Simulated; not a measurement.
Neutral aluminium, configuration [Ne] 3s2 3p1. Method: scalar-relativistic Kohn-Sham, SOGGA, spin-unpolarised, spherical densities, finite nucleus; Fermi nuclear charge, rms radius 3.061 fm; computed with a radial shooting solver on a logarithmic mesh with Libxc functionals.

Local quantities along the radius. ELF = 1/(1 + alpha^2) is the electron localisation function; alpha = (tau - tau_W)/tau_unif compares the Pauli kinetic energy density with that of the uniform gas; s = |grad rho|/(2 (3 pi^2)^(1/3) rho^(4/3)) is the reduced gradient; r v_xc is r times the local exchange-correlation potential (hartree bohr); -r V(r) is the screened charge that the Kohn-Sham potential presents (atomic units). tau is taken from the large components.

| r (bohr) | ELF | alpha | s | r v_xc | -r V(r) |
|---|---|---|---|---|---|
| 0.004998 | 1.000 | 0.008168 | 0.4160 | -0.07173 | 12.85 |
| 0.006456 | 1.000 | 0.008532 | 0.4153 | -0.08646 | 12.80 |
| 0.00834 | 1.000 | 0.009067 | 0.4174 | -0.1050 | 12.73 |
| 0.01077 | 1.000 | 0.009842 | 0.4225 | -0.1281 | 12.65 |
| 0.01392 | 1.000 | 0.01097 | 0.4310 | -0.1565 | 12.54 |
| 0.01798 | 1.000 | 0.01265 | 0.4438 | -0.1908 | 12.40 |
| 0.02322 | 1.000 | 0.01524 | 0.4618 | -0.2314 | 12.22 |
| 0.02976 | 1.000 | 0.01926 | 0.4860 | -0.2766 | 12.00 |
| 0.03844 | 0.999 | 0.02632 | 0.5205 | -0.3280 | 11.72 |
| 0.04965 | 0.998 | 0.03946 | 0.5682 | -0.3819 | 11.37 |
| 0.06414 | 0.996 | 0.06651 | 0.6342 | -0.4333 | 10.94 |
| 0.08285 | 0.984 | 0.1293 | 0.7240 | -0.4758 | 10.43 |
| 0.107 | 0.920 | 0.2940 | 0.8357 | -0.5014 | 9.829 |
| 0.1383 | 0.644 | 0.7440 | 0.9276 | -0.5063 | 9.133 |
| 0.1786 | 0.270 | 1.646 | 0.8492 | -0.4970 | 8.335 |
| 0.2307 | 0.209 | 1.945 | 0.5132 | -0.5138 | 7.456 |
| 0.298 | 0.445 | 1.118 | 0.3006 | -0.6340 | 6.571 |
| 0.3849 | 0.745 | 0.5847 | 0.3424 | -0.7558 | 5.623 |
| 0.4972 | 0.855 | 0.4124 | 0.4869 | -0.8361 | 4.668 |
| 0.6423 | 0.860 | 0.4034 | 0.6977 | -0.8460 | 3.794 |
| 0.8297 | 0.746 | 0.5834 | 1.016 | -0.7702 | 3.041 |
| 1.072 | 0.297 | 1.537 | 1.397 | -0.6307 | 2.392 |
| 1.384 | 0.068 | 3.698 | 1.133 | -0.4946 | 1.824 |
| 1.774 | 0.292 | 1.555 | 0.5197 | -0.6138 | 1.545 |
| 2.292 | 0.841 | 0.4354 | 0.6376 | -0.7108 | 1.269 |
| 2.96 | 0.853 | 0.4145 | 1.006 | -0.7302 | 1.006 |
| 3.824 | 0.638 | 0.7539 | 1.582 | -0.6266 | 0.7352 |
| 4.94 | 0.244 | 1.762 | 2.517 | -0.4664 | 0.5001 |
| 6.381 | 0.049 | 4.411 | 4.177 | -0.3837 | 0.3916 |
| 8.243 | 0.008 | 11.45 | 7.944 | -0.2741 | 0.2753 |
| 10.65 | 0.001 | 36.90 | 18.16 | -0.1528 | 0.1530 |

On this mesh the ELF has minima near r = 0.20, 1.4 bohr, which separate the shells, and maxima near 0.57 (0.87), 2.6 (0.88).

Self-consistent cycle (total energy in hartree, residual of the potential): 1: -241.941152, 1e+00; 2: -242.048602, 8e-01; 3: -242.106256, 1e-01; 4: -242.107229, 1e-02; 5: -242.107242, 5e-03; 6: -242.107247, 1e-03; 7: -242.107246, 3e-05; 8: -242.107246, 3e-05; 9: -242.107246, 1e-06; 10: -242.107246, 8e-07; 11: -242.107246, 1e-08; 12: -242.107246, 7e-09; 13: -242.107246, 2e-09.

Run time: the run behind this took 0.1 s of wall time on one thread of Intel Xeon Platinum 8259CL. The host was shared, so the time is rough.
